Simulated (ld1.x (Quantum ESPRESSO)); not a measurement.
**thulium PAW: all-electron and pseudo phase curves**

Tm, PAW, made with ld1.x (Quantum ESPRESSO) 7.5 (PW91, fully relativistic). Core [Kr] 4d10, reference 4f13 5s2 5p6 5d0 6s1 6p0 (charge +1). Waves: 5s (bound): rcut 2.42, rcutus 2.70 bohr; 6s (bound): rcut 2.42, rcutus 2.70 bohr; 5p (bound): rcut 2.98, rcutus 3.40 bohr; 6p (bound, empty): rcut 2.98, rcutus 3.40 bohr; 5d (bound, empty): rcut 2.70, rcutus 3.66 bohr; 5d channel at 0.45 Ry: rcut 2.70, rcutus 3.66 bohr; 4f (bound): rcut 1.60, rcutus 1.66 bohr; 4f channel at 1.95 Ry: rcut 1.60, rcutus 1.66 bohr. Local part: all-electron potential smoothed inside 3.60 bohr (lloc = -1). Core correction: a·sin(br)/r model core inside 0.75 bohr. Augmentation charge: PSQ, radius 1.60 bohr.

Open shells are filled in proportion to 2j + 1 (rel_dist='average').

The phase is arctan(r·u′/u) with u = r·R(r), unwrapped; energies in Ry, scanned from -6 to 5 Ry. A pole is an energy at which the radial function vanishes at the test radius. The pseudo phase is shifted by a multiple of π to meet the all-electron one at the reference energy, and phase errors are pseudo minus all-electron; the curves can meet again beyond the range given. Levels narrower than the energy grid can be missing from the lists of poles.

| channel | radius (bohr) | reference energy (Ry) | poles, all-electron | poles, pseudo | unbroken range about the reference energy with phases within 0.05 rad | phase error 1 Ry above the reference energy (rad) |
| --- | --- | --- | --- | --- | --- | --- |
| s | 3.94 | -0.68 | -0.03, 3.71 | -0.02, 4.47 | below 1.0 | +0.008 |
| p1/2 | 3.94 | -0.43 | -2.76, 0.60, 4.52 | -2.76, 0.69 | below 1.3 | +0.017 |
| p3/2 | 3.94 | -0.40 | -2.34, 0.81, 4.85 | -2.34, 0.91 | below 1.5 | +0.014 |
| d3/2 | 3.94 | -0.50 | -0.29, 2.23 | -0.29, 2.40 | below 3.0 | +0.000 |
| d5/2 | 3.94 | -0.48 | -0.25, 2.29 | -0.25, 2.46 | below 3.1 | +0.000 |
| f7/2 | 3.94 | -0.68 | -0.68, 1.54, 4.64 | -0.68, 1.55 | below 0.2 | +0.083 |

The ghost test of this file was not conclusive.

Phases in the f7/2 channel:

```json
{"E (Ry)": "-6.00", "all-electron": "1.467", "pseudo": "1.468"}
{"E (Ry)": "-5.48", "all-electron": "1.463", "pseudo": "1.463"}
{"E (Ry)": "-4.96", "all-electron": "1.457", "pseudo": "1.457"}
{"E (Ry)": "-4.44", "all-electron": "1.451", "pseudo": "1.451"}
{"E (Ry)": "-3.92", "all-electron": "1.443", "pseudo": "1.443"}
{"E (Ry)": "-3.40", "all-electron": "1.434", "pseudo": "1.434"}
{"E (Ry)": "-2.88", "all-electron": "1.422", "pseudo": "1.423"}
{"E (Ry)": "-2.36", "all-electron": "1.407", "pseudo": "1.407"}
{"E (Ry)": "-1.84", "all-electron": "1.386", "pseudo": "1.387"}
{"E (Ry)": "-1.32", "all-electron": "1.355", "pseudo": "1.356"}
{"E (Ry)": "-0.80", "all-electron": "1.290", "pseudo": "1.293"}
{"E (Ry)": "-0.28", "all-electron": "-1.939", "pseudo": "-1.930"}
{"E (Ry)": "0.24", "all-electron": "-2.373", "pseudo": "-2.317"}
{"E (Ry)": "0.76", "all-electron": "-4.218", "pseudo": "-4.160"}
{"E (Ry)": "1.28", "all-electron": "-4.634", "pseudo": "-4.627"}
{"E (Ry)": "1.80", "all-electron": "-4.777", "pseudo": "-4.776"}
{"E (Ry)": "2.32", "all-electron": "-4.937", "pseudo": "-4.932"}
{"E (Ry)": "2.84", "all-electron": "-5.870", "pseudo": "-5.569"}
{"E (Ry)": "3.36", "all-electron": "-7.575", "pseudo": "-7.437"}
{"E (Ry)": "3.88", "all-electron": "-7.758", "pseudo": "-7.695"}
{"E (Ry)": "4.40", "all-electron": "-7.830", "pseudo": "-7.778"}
{"E (Ry)": "4.92", "all-electron": "-7.880", "pseudo": "-7.824"}
```

Timing: the run behind this took 2.8 s on one thread (processor not recorded).
